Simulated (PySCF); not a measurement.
Compound: C₂H₉Al₂ClO₂.
SMILES: `C[O+]1[AlH2-][O+](C)[AlH-]1[Cl]`

The closed-shell ground state was solved at several levels (PySCF, density fitting, gas phase, non-relativistic). Geometry: PBE0-D3(BJ)/def2-SVP; no solvent, vibrations or thermal averaging.

```tsv
level	basis functions	total energy (Eh)	HOMO (eV)	LUMO (eV)	gap (eV)	dipole (D)
PBE0/pcSseg-1	185	-1176.6490	-7.96	-0.34	7.62	1.37
HF/pcSseg-1	185	-1174.1878	-11.20	2.54	13.74	1.49
```

(1) Estimate the row for CAM-B3LYP/def2-SVPD, a basis of 233 functions; the other rows only guide the guess.

(2) Over all these levels, which gives the widest orbital gap and which the narrowest?

(3) How far do the dipole and the HOMO energy spread over the levels?

Results:

(1) Total energy -1176.8383 Eh, HOMO -9.35 eV, LUMO 0.35 eV, gap 9.70 eV, dipole 1.26 D.

(2) HF/pcSseg-1 (Hartree–Fock, all exact exchange) has the widest, 13.74 eV, and PBE0/pcSseg-1 (global hybrid, 25 % exact exchange) the narrowest, 7.62 eV. The two share the basis. From the narrowest to the widest the HOMO moves by -3.24 eV and the LUMO by +2.88 eV. The HOMO need not be the same orbital at Hartree–Fock and at DFT levels.

(3) The dipole runs from 1.26 to 1.49 D (mean 1.38 D) and the HOMO from -11.20 to -7.96 eV.

Wall times with 16 atoms in the input: HF/pcSseg-1 NMR shielding, 25 s; PBE0/pcSseg-1 NMR shielding, 51 s; TDDFT CAM-B3LYP/def2-SVPD, 11 min. They ran on one thread of Arm Neoverse N1. The times give a sense of scale, and aren't a controlled comparison. The hosts were shared with other jobs, which can slow a run.
